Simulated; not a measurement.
Species: Bk I. Configuration: [Rn] 5f9 7s1.5 6d0.5 (fractional occupations, a model configuration). Method: scalar-relativistic Kohn-Sham, PBE, spin-polarised, spherical densities, point nucleus; open shells are filled with parallel spins first (spin-orbit coupling, left out, can overturn this in heavy ions); computed with a radial shooting solver on a logarithmic mesh with Libxc functionals.

Radial electron density D(r) = 4 pi r^2 rho(r):

| r (bohr) | D(r) (e/bohr) | spin D(r) |
|---|---|---|
| 0.001206 | 37.25 | 0.000303 |
| 0.001688 | 54.33 | 0.000427 |
| 0.002362 | 76.24 | 0.000569 |
| 0.003305 | 101.4 | 0.000693 |
| 0.004625 | 125.4 | 0.000726 |
| 0.006524 | 140.9 | 0.000560 |
| 0.00913 | 140.6 | 0.000143 |
| 0.01278 | 128.6 | -0.000381 |
| 0.01788 | 126.2 | -0.000582 |
| 0.02522 | 155.2 | -0.000214 |
| 0.03529 | 191.0 | -0.0000819 |
| 0.04938 | 180.2 | 0.00208 |
| 0.0691 | 153.4 | 0.0333 |
| 0.09669 | 181.3 | 0.191 |
| 0.1364 | 167.1 | 0.648 |
| 0.1909 | 118.8 | 1.21 |
| 0.2671 | 139.1 | 0.945 |
| 0.3737 | 89.74 | 0.0117 |
| 0.5272 | 48.06 | 1.21 |
| 0.7377 | 41.02 | 4.18 |
| 1.032 | 22.75 | 4.65 |
| 1.445 | 12.54 | 2.62 |
| 2.021 | 5.203 | 0.975 |
| 2.851 | 1.533 | 0.441 |
| 3.99 | 0.6204 | 0.254 |
| 5.583 | 0.2205 | 0.0917 |
| 7.813 | 0.04029 | 0.0179 |
| 11.02 | 0.003339 | 0.00212 |
| 15.42 | 0.0001567 | 0.000139 |

D(r) has 4 maxima, at r = 0.00766, 0.0392, 0.110, 0.269 bohr, and minima at 0.0159, 0.0691, 0.192 bohr, inside which lie 1.83, 10.76, 30.16 electrons.

Time and hardware: the run behind this took 0.59 s on one thread (processor not recorded).
